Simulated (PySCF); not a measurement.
C$_{3}$H$_{7}$BO (SMILES C=CB(C)O), singlet, geometry from GFN2-xTB; B3LYP/6-31G, C-PCM(dichloromethane) in PySCF.

Here is a job for PySCF.
```python
from pyscf import gto, scf, dft, solvent

mol = gto.M(
    atom='''
B    -0.236765    0.165862    0.356448
C    -1.720489    0.149221    0.941296
H    -2.038067   -0.868306    1.161223
H    -2.428306    0.537550    0.211371
H    -1.835835    0.733452    1.853479
C     0.089258   -0.626135   -0.958431
C     1.284873   -0.648356   -1.537082
H    -0.710771   -1.189683   -1.427059
H     1.490525   -1.197987   -2.443551
H     2.111990   -0.104366   -1.110876
O     0.765410    0.836992    0.944194
H     0.549161    1.315711    1.744923
''',
    basis='6-31g',
    charge=0,
    spin=0,
    verbose=4,
)

mf = dft.RKS(mol)
mf.xc = 'b3lyp'
mf = mf.PCM()
mf.with_solvent.method = 'C-PCM'
mf.with_solvent.eps = 8.93
mf.kernel()
```

Output, abridged:

```
PySCF version 2.14.0

[INPUT] verbose = 4
[INPUT] num. atoms = 12
[INPUT] num. electrons = 38
[INPUT] charge = 0
[INPUT] spin (= nelec alpha-beta = 2S) = 0
[INPUT] symmetry False subgroup None
[INPUT] Mole.unit = angstrom
[INPUT] Symbol           X                Y                Z      unit          X                Y                Z       unit  Magmom
[INPUT]  1 B     -0.236765000000   0.165862000000   0.356448000000 AA   -0.447421005883   0.313433754473   0.673589097649 Bohr   0.0
[INPUT]  2 C     -1.720489000000   0.149221000000   0.941296000000 AA   -3.251253010327   0.281986822034   1.778791642149 Bohr   0.0
[INPUT]  3 H     -2.038067000000  -0.868306000000   1.161223000000 AA   -3.851388453514  -1.640860532317   2.194393439546 Bohr   0.0
[INPUT]  4 H     -2.428306000000   0.537550000000   0.211371000000 AA   -4.588833286638   1.015822278260   0.399433300675 Bohr   0.0
[INPUT]  5 H     -1.835835000000   0.733452000000   1.853479000000 AA   -3.469225359891   1.386023405514   3.502567687633 Bohr   0.0
[INPUT]  6 C      0.089258000000  -0.626135000000  -0.958431000000 AA    0.168673174426  -1.183223667005  -1.811172099293 Bohr   0.0
[INPUT]  7 C      1.284873000000  -0.648356000000  -1.537082000000 AA    2.428058074848  -1.225215271219  -2.904664010999 Bohr   0.0
[INPUT]  8 H     -0.710771000000  -1.189683000000  -1.427059000000 AA   -1.343162527283  -2.248175045051  -2.696750673596 Bohr   0.0
[INPUT]  9 H      1.490525000000  -1.197987000000  -2.443551000000 AA    2.816684031817  -2.263867330789  -4.617642161407 Bohr   0.0
[INPUT] 10 H      2.111990000000  -0.104366000000  -1.110876000000 AA    3.991082677820  -0.197223156716  -2.099251398352 Bohr   0.0
[INPUT] 11 O      0.765410000000   0.836992000000   0.944194000000 AA    1.446415273003   1.581685648452   1.784268068458 Bohr   0.0
[INPUT] 12 H      0.549161000000   1.315711000000   1.744923000000 AA    1.037763888292   2.486333449078   3.297426578454 Bohr   0.0

nuclear repulsion = 153.239048066893
number of shells = 39
number of NR pGTOs = 138
number of NR cGTOs = 59
basis = 6-31g
ecp = {}

******** <class 'pyscf.solvent._attach_solvent.PCMRKS'> ********
method = PCMRKS
initial guess = minao
damping factor = 0
level_shift factor = 0
DIIS = <class 'pyscf.scf.diis.CDIIS'>
diis_start_cycle = 1
diis_space = 8
diis_damp = 0
SCF conv_tol = 1e-09
SCF conv_tol_grad = None
SCF max_cycles = 50
direct_scf = True
direct_scf_tol = 1e-13
XC library pyscf.dft.libxc version 7.1.2
    S. Lehtola, C. Steigemann, M. J. T. Oliveira, and M. A. L. Marques,  SoftwareX 7, 1–5 (2018)
XC functionals = b3lyp
    P. J. Stephens, F. J. Devlin, C. F. Chabalowski, and M. J. Frisch,  J. Phys. Chem. 98, 11623 (1994)
radial grids:
    Treutler-Ahlrichs [JCP 102, 346 (1995); DOI:10.1063/1.469408] (M4) radial grids

becke partition: Becke, JCP 88, 2547 (1988); DOI:10.1063/1.454033
pruning grids: <function nwchem_prune>
grids dens level: 3
symmetrized grids: False
atomic radii adjust function: <function treutler_atomic_radii_adjust>
small_rho_cutoff = 0
******** <class 'pyscf.solvent.pcm.PCM'> (In testing) ********

WARN: PCM is an experimental feature. It is still in testing.
Features and APIs may be changed in the future.

lebedev_order = 29 (302 grids per sphere)
eps = 8.93
frozen = False
Set gradient conv threshold to 3.16228e-05
Initial guess from minao.
tot grids = 139144
PCM E_diel = -0.000301909895029538
Solvent Energy = -0.000301909895029538
init E= -218.969102909717
  HOMO = -0.325853764296219  LUMO = -0.111429070226641  gap/eV = 5.83479
PCM E_diel = -0.0135196220975212
Solvent Energy = -0.0135196220975212
cycle= 1 E= -218.482154496996  delta_E= 0.487  |g|= 0.739  |ddm|=  3.1
  HOMO = -0.171147175413564  LUMO = 0.031683682848  gap/eV = 5.51931
PCM E_diel = -0.00554745497157169
Solvent Energy = -0.00554745497157169
cycle= 2 E= -218.365061204102  delta_E= 0.117  |g|= 1.08  |ddm|= 1.69
  HOMO = -0.253891336410147  LUMO = -0.0120296736286314  gap/eV = 6.58139
PCM E_diel = -0.00771217350058117
Solvent Energy = -0.00771217350058117
cycle= 3 E= -218.595447017241  delta_E= -0.23  |g|= 0.143  |ddm|= 1.08
  HOMO = -0.269835814184668  LUMO = -0.0238602619061172  gap/eV = 6.69334
PCM E_diel = -0.0078365931064575
Solvent Energy = -0.0078365931064575
cycle= 4 E= -218.600249656663  delta_E= -0.0048  |g|= 0.0202  |ddm|= 0.144
  HOMO = -0.269095679471573  LUMO = -0.0234846406352363  gap/eV = 6.68342
PCM E_diel = -0.00786564850404057
Solvent Energy = -0.00786564850404057
cycle= 5 E= -218.600343894927  delta_E= -9.42e-05  |g|= 0.00613  |ddm|= 0.0201
  HOMO = -0.268239320426653  LUMO = -0.02259550707515  gap/eV = 6.68431
PCM E_diel = -0.00782410561233992
Solvent Energy = -0.00782410561233992
cycle= 6 E= -218.60035405125  delta_E= -1.02e-05  |g|= 0.00157  |ddm|= 0.00701
  HOMO = -0.268321685297348  LUMO = -0.0226004890347669  gap/eV = 6.68641
PCM E_diel = -0.00782841246698287
Solvent Energy = -0.00782841246698287
cycle= 7 E= -218.600354604738  delta_E= -5.53e-07  |g|= 0.000678  |ddm|= 0.00194
  HOMO = -0.268343610650149  LUMO = -0.0226247367308041  gap/eV = 6.68635
PCM E_diel = -0.00782859402700587
Solvent Energy = -0.00782859402700587
cycle= 8 E= -218.600354729921  delta_E= -1.25e-07  |g|= 0.000163  |ddm|= 0.000736
  HOMO = -0.268329353256841  LUMO = -0.0226241813026979  gap/eV = 6.68598
PCM E_diel = -0.00782858592814166
Solvent Energy = -0.00782858592814166
cycle= 9 E= -218.600354737007  delta_E= -7.09e-09  |g|= 1.23e-05  |ddm|= 0.000169
  HOMO = -0.26833029483802  LUMO = -0.0226245048475326  gap/eV = 6.68600
PCM E_diel = -0.0078286477279164
Solvent Energy = -0.0078286477279164
cycle= 10 E= -218.600354737051  delta_E= -4.4e-11  |g|= 1.53e-06  |ddm|= 1.86e-05
  HOMO = -0.268330184954533  LUMO = -0.0226244313201434  gap/eV = 6.68599
PCM E_diel = -0.00782863404853088
Solvent Energy = -0.00782863404853088
Extra cycle  E= -218.60035473705  delta_E= 8.53e-13  |g|= 2.19e-06  |ddm|= 3.2e-06
converged SCF energy = -218.60035473705
```
